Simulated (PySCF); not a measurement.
PySCF input file for C3H9NSi2, SMILES CC1=C[SiH2]N[SiH2]1, PBE/def2-TZVP. Geometry: B3LYP-D3(BJ)/def2-SVP. The structure was generated by enumeration, and PubChem lists no compound with its InChIKey, so it may never have been made.

```python
import numpy as np
from pyscf import gto, scf, dft, lo
from pyscf.data import radii
from pyscf.prop.polarizability import rks as pol

mol = gto.M(
    atom='''
    C     0.67918853   -2.56399240   -0.00000000
    C     0.39725906   -1.08634205   -0.00000000
    C     1.35048683   -0.12689515    0.00000000
    Si    0.73656778    1.64540963    0.00000000
    N    -0.97883400    1.31021964    0.00000000
    Si   -1.36250374   -0.38974933   -0.00000000
    H     1.75984968   -2.77732791   -0.00000000
    H     0.23096552   -3.05201559    0.88316357
    H     0.23096553   -3.05201559   -0.88316356
    H     2.41348696   -0.40739400    0.00000000
    H     1.19278893    2.41898601   -1.19700610
    H     1.19278894    2.41898601    1.19700608
    H    -1.68500828    2.03809945    0.00000000
    H    -2.14125119   -0.83736120    1.19751216
    H    -2.14125120   -0.83736120   -1.19751215
    ''',
    basis='def2-TZVP',
    charge=0,
    spin=0,
    symmetry=True,
    max_memory=1600,
    verbose=4,
)
mf = dft.RKS(mol, xc='pbe').density_fit(auxbasis='def2-universal-jkfit')
mf.grids.level = 3
mf.conv_tol = 1e-10
mf.max_cycle = 100
mf.kernel()
mf.analyze()

# [left out here: the lines that compute and print the populations, bond orders and multipoles]
```

It prints:

```
PySCF version 2.14.0

[INPUT] verbose = 4
[INPUT] num. atoms = 15
[INPUT] num. electrons = 62
[INPUT] charge = 0
[INPUT] spin (= nelec alpha-beta = 2S) = 0
[INPUT] symmetry True subgroup None
[INPUT] Mole.unit = angstrom
[INPUT] Symbol           X                Y                Z      unit          X                Y                Z       unit  Magmom
[INPUT]  1 C      0.679188530000  -2.563992400000   0.000000000000 AA    1.283480308646  -4.845243421466   0.000000000000 Bohr   0.0
[INPUT]  2 C      0.397259060000  -1.086342050000   0.000000000000 AA    0.750710823902  -2.052888952099   0.000000000000 Bohr   0.0
[INPUT]  3 C      1.350486830000  -0.126895150000   0.000000000000 AA    2.552050243532  -0.239797080036   0.000000000000 Bohr   0.0
[INPUT]  4 Si     0.736567780000   1.645409630000   0.000000000000 AA    1.391911376379   3.109373563422   0.000000000000 Bohr   0.0
[INPUT]  5 N     -0.978834000000   1.310219640000   0.000000000000 AA   -1.849728181413   2.475956282626   0.000000000000 Bohr   0.0
[INPUT]  6 Si    -1.362503740000  -0.389749330000   0.000000000000 AA   -2.574758912296  -0.736519490933   0.000000000000 Bohr   0.0
[INPUT]  7 H      1.759849680000  -2.777327910000   0.000000000000 AA    3.325633915603  -5.248389108011   0.000000000000 Bohr   0.0
[INPUT]  8 H      0.230965520000  -3.052015590000   0.883163570000 AA    0.436461577018  -5.767473593003   1.668937270493 Bohr   0.0
[INPUT]  9 H      0.230965530000  -3.052015590000  -0.883163560000 AA    0.436461595915  -5.767473593003  -1.668937251596 Bohr   0.0
[INPUT] 10 H      2.413486960000  -0.407394000000   0.000000000000 AA    4.560829359609  -0.769863084791   0.000000000000 Bohr   0.0
[INPUT] 11 H      1.192788930000   2.418986010000  -1.197006100000 AA    2.254044402113   4.571221058054  -2.262013698434 Bohr   0.0
[INPUT] 12 H      1.192788940000   2.418986010000   1.197006080000 AA    2.254044421010   4.571221058054   2.262013660639 Bohr   0.0
[...]
pop of  0 C 3dxy          0.00048
pop of  0 C 3dyz          0.00069
pop of  0 C 3dz^2         0.00079
pop of  0 C 3dxz          0.00079
pop of  0 C 3dx2-y2       0.00102
pop of  0 C 4dxy          0.00022
pop of  0 C 4dyz          0.00014
pop of  0 C 4dz^2         0.00012
pop of  0 C 4dxz          0.00005
pop of  0 C 4dx2-y2       0.00019
pop of  0 C 4f-3          0.00032
pop of  0 C 4f-2          0.00007
pop of  0 C 4f-1          0.00057
pop of  0 C 4f+0          0.00002
pop of  0 C 4f+1          0.00065
pop of  0 C 4f+2          0.00002
pop of  0 C 4f+3          0.00041
pop of  1 C 1s            1.99986
pop of  1 C 2s            1.03565
pop of  1 C 3s            0.00229
pop of  1 C 4s            0.00092
pop of  1 C 5s            0.00011
pop of  1 C 2px           1.14769
pop of  1 C 2py           1.01823
pop of  1 C 2pz           0.94080
pop of  1 C 3px           0.00228
pop of  1 C 3py           0.00190
pop of  1 C 3pz           0.00324
pop of  1 C 4px           0.00094
pop of  1 C 4py           0.00067
pop of  1 C 4pz           0.00036
pop of  1 C 3dxy          0.00094
pop of  1 C 3dyz          0.00126
pop of  1 C 3dz^2         0.00194
pop of  1 C 3dxz          0.00013
pop of  1 C 3dx2-y2       0.00086
pop of  1 C 4dxy          0.00046
pop of  1 C 4dyz          0.00021
pop of  1 C 4dz^2         0.00022
pop of  1 C 4dxz          0.00030
pop of  1 C 4dx2-y2       0.00045
pop of  1 C 4f-3          0.00051
pop of  1 C 4f-2          0.00008
pop of  1 C 4f-1          0.00046
pop of  1 C 4f+0          0.00029
pop of  1 C 4f+1          0.00044
pop of  1 C 4f+2          0.00005
pop of  1 C 4f+3          0.00033
pop of  2 C 1s            1.99986
pop of  2 C 2s            1.07240
pop of  2 C 3s            0.00224
pop of  2 C 4s            0.00135
pop of  2 C 5s            0.00014
pop of  2 C 2px           1.09328
pop of  2 C 2py           1.15805
pop of  2 C 2pz           1.00952
pop of  2 C 3px           0.00218
pop of  2 C 3py           0.00235
pop of  2 C 3pz           0.00445
pop of  2 C 4px           0.00072
pop of  2 C 4py           0.00092
pop of  2 C 4pz           0.00045
pop of  2 C 3dxy          0.00122
pop of  2 C 3dyz          0.00007
pop of  2 C 3dz^2         0.00222
pop of  2 C 3dxz          0.00096
pop of  2 C 3dx2-y2       0.00073
pop of  2 C 4dxy          0.00032
pop of  2 C 4dyz          0.00030
pop of  2 C 4dz^2         0.00023
pop of  2 C 4dxz          0.00017
pop of  2 C 4dx2-y2       0.00052
pop of  2 C 4f-3          0.00048
pop of  2 C 4f-2          0.00004
pop of  2 C 4f-1          0.00044
pop of  2 C 4f+0          0.00030
pop of  2 C 4f+1          0.00051
pop of  2 C 4f+2          0.00004
pop of  2 C 4f+3          0.00051
pop of  3 Si 1s           1.99998
pop of  3 Si 2s           1.99956
pop of  3 Si 3s           1.03488
pop of  3 Si 4s           0.00338
pop of  3 Si 5s           0.00030
pop of  3 Si 2px          1.99978
pop of  3 Si 2py          1.99979
pop of  3 Si 2pz          1.99979
pop of  3 Si 3px          0.56384
pop of  3 Si 3py          0.75776
pop of  3 Si 3pz          0.87808
pop of  3 Si 4px          0.00705
pop of  3 Si 4py          0.00696
pop of  3 Si 4pz          0.00838
pop of  3 Si 5px          0.00126
pop of  3 Si 5py          0.00087
pop of  3 Si 5pz          0.00073
pop of  3 Si 6px          0.00017
pop of  3 Si 6py          0.00012
pop of  3 Si 6pz          0.00008
pop of  3 Si 3dxy         0.00427
pop of  3 Si 3dyz         0.00988
pop of  3 Si 3dz^2        0.00577
pop of  3 Si 3dxz         0.01859
pop of  3 Si 3dx2-y2      0.00548
pop of  3 Si 4dxy         0.00181
pop of  3 Si 4dyz         0.00247
pop of  3 Si 4dz^2        0.00086
pop of  3 Si 4dxz         0.00079
pop of  3 Si 4dx2-y2      0.00187
pop of  3 Si 4f-3         0.00010
pop of  3 Si 4f-2         0.00084
pop of  3 Si 4f-1         0.00084
pop of  3 Si 4f+0         0.00028
pop of  3 Si 4f+1         0.00040
pop of  3 Si 4f+2         0.00017
pop of  3 Si 4f+3         0.00049
pop of  4 N 1s            1.99990
pop of  4 N 2s            1.34474
pop of  4 N 3s            0.00096
pop of  4 N 4s            0.00201
pop of  4 N 5s            0.00015
pop of  4 N 2px           1.32985
pop of  4 N 2py           1.32609
pop of  4 N 2pz           1.73262
pop of  4 N 3px           0.00090
pop of  4 N 3py           0.00091
pop of  4 N 3pz           0.02136
pop of  4 N 4px           0.00101
pop of  4 N 4py           0.00096
pop of  4 N 4pz           0.00036
pop of  4 N 3dxy          0.00049
pop of  4 N 3dyz          0.00022
pop of  4 N 3dz^2         0.00280
pop of  4 N 3dxz          0.00017
pop of  4 N 3dx2-y2       0.00058
pop of  4 N 4dxy          0.00019
pop of  4 N 4dyz          0.00014
pop of  4 N 4dz^2         0.00043
pop of  4 N 4dxz          0.00012
pop of  4 N 4dx2-y2       0.00011
pop of  4 N 4f-3          0.00031
pop of  4 N 4f-2          0.00002
pop of  4 N 4f-1          0.00044
pop of  4 N 4f+0          0.00045
pop of  4 N 4f+1          0.00043
pop of  4 N 4f+2          0.00001
pop of  4 N 4f+3          0.00037
pop of  5 Si 1s           1.99998
pop of  5 Si 2s           1.99956
pop of  5 Si 3s           1.04049
pop of  5 Si 4s           0.00319
pop of  5 Si 5s           0.00030
pop of  5 Si 2px          1.99979
pop of  5 Si 2py          1.99978
pop of  5 Si 2pz          1.99979
pop of  5 Si 3px          0.76108
pop of  5 Si 3py          0.56977
pop of  5 Si 3pz          0.87840
pop of  5 Si 4px          0.00671
pop of  5 Si 4py          0.00637
pop of  5 Si 4pz          0.00833
pop of  5 Si 5px          0.00088
pop of  5 Si 5py          0.00137
pop of  5 Si 5pz          0.00074
pop of  5 Si 6px          0.00011
pop of  5 Si 6py          0.00018
pop of  5 Si 6pz          0.00008
pop of  5 Si 3dxy         0.00485
pop of  5 Si 3dyz         0.01830
pop of  5 Si 3dz^2        0.00554
pop of  5 Si 3dxz         0.00902
pop of  5 Si 3dx2-y2      0.00490
pop of  5 Si 4dxy         0.00183
pop of  5 Si 4dyz         0.00074
pop of  5 Si 4dz^2        0.00091
pop of  5 Si 4dxz         0.00257
pop of  5 Si 4dx2-y2      0.00202
pop of  5 Si 4f-3         0.00045
pop of  5 Si 4f-2         0.00086
pop of  5 Si 4f-1         0.00038
pop of  5 Si 4f+0         0.00028
pop of  5 Si 4f+1         0.00085
pop of  5 Si 4f+2         0.00026
pop of  5 Si 4f+3         0.00014
pop of  6 H 1s            0.87499
pop of  6 H 2s            0.00389
pop of  6 H 3s            0.00242
pop of  6 H 2px           0.00053
pop of  6 H 2py           0.00010
pop of  6 H 2pz           0.00004
pop of  7 H 1s            0.86524
pop of  7 H 2s            0.00375
pop of  7 H 3s            0.00248
pop of  7 H 2px           0.00013
pop of  7 H 2py           0.00021
pop of  7 H 2pz           0.00040
pop of  8 H 1s            0.86524
pop of  8 H 2s            0.00375
pop of  8 H 3s            0.00248
pop of  8 H 2px           0.00013
pop of  8 H 2py           0.00021
pop of  8 H 2pz           0.00040
pop of  9 H 1s            0.87476
pop of  9 H 2s            0.00423
pop of  9 H 3s            0.00259
pop of  9 H 2px           0.00060
pop of  9 H 2py           0.00011
pop of  9 H 2pz           0.00019
pop of  10 H 1s           1.10323
pop of  10 H 2s           0.00319
pop of  10 H 3s           0.00154
pop of  10 H 2px          0.00042
pop of  10 H 2py          0.00105
pop of  10 H 2pz          0.00253
pop of  11 H 1s           1.10323
pop of  11 H 2s           0.00319
pop of  11 H 3s           0.00154
pop of  11 H 2px          0.00042
pop of  11 H 2py          0.00105
pop of  11 H 2pz          0.00253
pop of  12 H 1s           0.74810
pop of  12 H 2s           0.00440
pop of  12 H 3s           0.00399
pop of  12 H 2px          0.00044
pop of  12 H 2py          0.00044
pop of  12 H 2pz          0.00133
pop of  13 H 1s           1.10345
pop of  13 H 2s           0.00316
pop of  13 H 3s           0.00158
pop of  13 H 2px          0.00106
pop of  13 H 2py          0.00038
pop of  13 H 2pz          0.00251
pop of  14 H 1s           1.10345
pop of  14 H 2s           0.00316
pop of  14 H 3s           0.00158
pop of  14 H 2px          0.00106
pop of  14 H 2py          0.00038
pop of  14 H 2pz          0.00251
 [note: PySCF takes these on meta-Lowdin orbitals]
 ** Mulliken atomic charges  **
charge of    0C =     -0.34584
charge of    1C =     -0.16387
charge of    2C =     -0.35699
charge of    3Si =      0.68235
charge of    4N =     -0.76910
charge of    5Si =      0.66921
charge of    6H =      0.11804
charge of    7H =      0.12779
charge of    8H =      0.12779
charge of    9H =      0.11753
charge of   10H =     -0.11197
charge of   11H =     -0.11197
charge of   12H =      0.24130
charge of   13H =     -0.11214
charge of   14H =     -0.11214
Dipole moment(X, Y, Z, Debye): -0.17815, -0.35373,  0.00000
Mulliken charges [-0.3695 -0.0072 -0.2346  0.3067 -0.4743  0.2765  0.1172  0.1307  0.1307
  0.0954 -0.0445 -0.0445  0.208  -0.0454 -0.0454] spin [0. 0. 0. 0. 0. 0. 0. 0. 0. 0. 0. 0. 0. 0. 0.]
lowdin charges [-0.2917 -0.275  -0.2485  0.2035 -0.1763  0.2308  0.1272  0.1351  0.1351
  0.1338 -0.0361 -0.0361  0.1681 -0.035  -0.035 ] spin [0. 0. 0. 0. 0. 0. 0. 0. 0. 0. 0. 0. 0. 0. 0.]
meta_lowdin charges [-0.3458 -0.1639 -0.357   0.6823 -0.7691  0.6692  0.118   0.1278  0.1278
  0.1175 -0.112  -0.112   0.2413 -0.1121 -0.1121] spin [0. 0. 0. 0. 0. 0. 0. 0. 0. 0. 0. 0. 0. 0. 0.]
IAO charges [-0.4303 -0.2168 -0.4335  0.8511 -0.9171  0.836   0.1466  0.1564  0.1564
  0.1456 -0.1418 -0.1418  0.273  -0.1418 -0.1418] spin [0. 0. 0. 0. 0. 0. 0. 0. 0. 0. 0. 0. 0. 0. 0.]
bond order C1-C2: Mayer 0.932, Wiberg (Lowdin) 1.287
bond order C1-C3: Mayer 0.027, Wiberg (Lowdin) 0.221
bond order C2-C3: Mayer 1.846, Wiberg (Lowdin) 1.948
bond order C2-Si4: Mayer 0.073, Wiberg (Lowdin) 0.272
bond order C3-Si4: Mayer 1.016, Wiberg (Lowdin) 1.103
bond order Si4-N5: Mayer 1.124, Wiberg (Lowdin) 1.377
bond order C1-Si6: Mayer -0.001, Wiberg (Lowdin) 0.131
bond order C2-Si6: Mayer 1.011, Wiberg (Lowdin) 1.001
bond order C3-Si6: Mayer 0.068, Wiberg (Lowdin) 0.267
bond order Si4-Si6: Mayer 0.067, Wiberg (Lowdin) 0.257
bond order N5-Si6: Mayer 1.145, Wiberg (Lowdin) 1.392
bond order C1-H7: Mayer 0.963, Wiberg (Lowdin) 0.891
bond order C1-H8: Mayer 0.953, Wiberg (Lowdin) 0.885
bond order C1-H9: Mayer 0.953, Wiberg (Lowdin) 0.885
bond order C2-H10: Mayer 0.004, Wiberg (Lowdin) 0.111
bond order C3-H10: Mayer 0.917, Wiberg (Lowdin) 0.839
bond order Si4-H11: Mayer 0.914, Wiberg (Lowdin) 0.921
bond order Si4-H12: Mayer 0.914, Wiberg (Lowdin) 0.921
bond order N5-H13: Mayer 0.901, Wiberg (Lowdin) 0.906
bond order Si6-H14: Mayer 0.908, Wiberg (Lowdin) 0.919
bond order Si6-H15: Mayer 0.908, Wiberg (Lowdin) 0.919
dipole / D [-0.1782 -0.3537  0.    ] traceless quadrupole (Buckingham) / D A [[ 1.7739 -5.6336 -0.    ]
 [-5.6336  3.9575 -0.    ]
 [-0.     -0.     -5.7315]]
ESP charges [-0.6215  0.2491 -0.3897  0.4016 -0.707   0.3612  0.1681  0.1712  0.1712
  0.1666 -0.0851 -0.0851  0.384  -0.0924 -0.0924]
Isotropic polarizability 94.9993647541
Polarizability anisotropy 35.1233914104
```

The run converged.

Cost: about 2.2 core-minutes (a rough figure).
